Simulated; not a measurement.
C2H8InNOSi, SMILES `C=C(N)[SiH](O)[InH2]`. The species carries charge 0 and has multiplicity 1. In takes the def2 core potential.

```xyz
14

C     0.7635    1.9176    0.1962
C     0.2242    0.7094    0.3342
N    -1.1937    0.5188    0.4307
Si    1.0206   -0.9506   -0.1238
O     1.1345   -1.9651    1.1892
In   -1.1773   -1.2723   -1.4185
H     0.1730    2.8316    0.2298
H     1.8251    2.0274    0.0141
H    -1.4495   -0.0601    1.2231
H    -1.7244    1.3826    0.4648
H     2.3895   -0.6551   -0.6410
H     1.8396   -1.7792    1.8125
H    -1.4216   -0.3508   -2.8596
H    -2.4035   -2.3540   -0.8517
```

Problem. What are the harmonic wavenumbers in cm⁻¹ at PBE0-D4/def2-TZVP (finite differences of forces, unscaled)? (Best estimate.)

Solution. Computed: 79, 111, 141, 147, 260, 276, 280, 310, 358, 421, 469, 510, 549, 584, 626, 690, 722, 800, 836, 905, 915, 925, 974, 1112, 1252, 1433, 1634, 1691, 1781, 1793, 2176, 3127, 3236, 3501, 3591, 3895.

Problem. Is this a minimum?

Solution. Yes, all 36 modes are real.

Problem. Give the ideal-gas thermochemistry at 298.15 K and 1 bar (rigid rotor, harmonic oscillator; point group C1, symmetry number 1).

Solution. Zero-point energy 251.9 kJ/mol; H(298) − E = 279.6 kJ/mol; entropy 403.6 J/(mol·K), of which translation 175.2, rotation 122.8, vibration 105.5; G(298) − E = 159.3 kJ/mol. Modes under 100 cm⁻¹ are hindered rotations or soft bends, so the harmonic entropy is rough.

Problem. And at 400, 500, 600, 800 and 1000 K?

Solution. 
| T (K) | H − E (kJ/mol) | S (J/mol/K) | G − E (kJ/mol) |
| --- | --- | --- | --- |
| 400 | 296.8 | 452.8 | 115.7 |
| 500 | 316.2 | 495.9 | 68.2 |
| 600 | 337.4 | 534.7 | 16.6 |
| 800 | 384.4 | 602.0 | -97.3 |
| 1000 | 435.5 | 659.0 | -223.5 |

Problem. Rotational constants (cm⁻¹)?

Solution. 0.07422, 0.03822, 0.02937.

Wall-clock times of runs on this molecule (14 atoms): PBE0-D4/def2-TZVP relaxation, 38 s; PBE0-D4/def2-TZVP vibrational analysis, 2.1 min. They ran on one NVIDIA H100 GPU, with 2 threads of AMD EPYC 7R13. The hosts and some GPUs were shared, so the times are rough. The program was a development build.
